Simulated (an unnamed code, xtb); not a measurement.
System: sum formula LaOH (charge 0, singlet). SMILES: [La][OH]

Atoms: La1, O2, H3. Bonds: La1-O2, O2-H3.

Optimised bond lengths (Å) and angles (degrees) at several levels: GFN-FF with xtb; GFN2-xTB with xtb; HF/def2-TZVP with the unnamed code; SVWN5/def2-TZVP with the unnamed code; PBE/def2-TZVP with the unnamed code; r2SCAN/def2-TZVP with the unnamed code; wB97X-V/def2-TZVP with the unnamed code.

```tsv
coordinate	GFN-FF	GFN2-xTB	HF/def2-TZVP	SVWN5/def2-TZVP	PBE/def2-TZVP	r2SCAN/def2-TZVP	wB97X-V/def2-TZVP
La1-O2	2.222	2.349	…	2.065	2.087	2.087	2.092
O2-H3	0.979	0.963	…	0.969	0.966	0.958	0.956
La1-O2-H3	180.0	180.0	180.0	180.0	180.0	180.0	180.0
```

**Question.** Some entries are withheld; supply them.

**Answer.** 
- La1-O2, HF/def2-TZVP: 2.104
- O2-H3, HF/def2-TZVP: 0.937
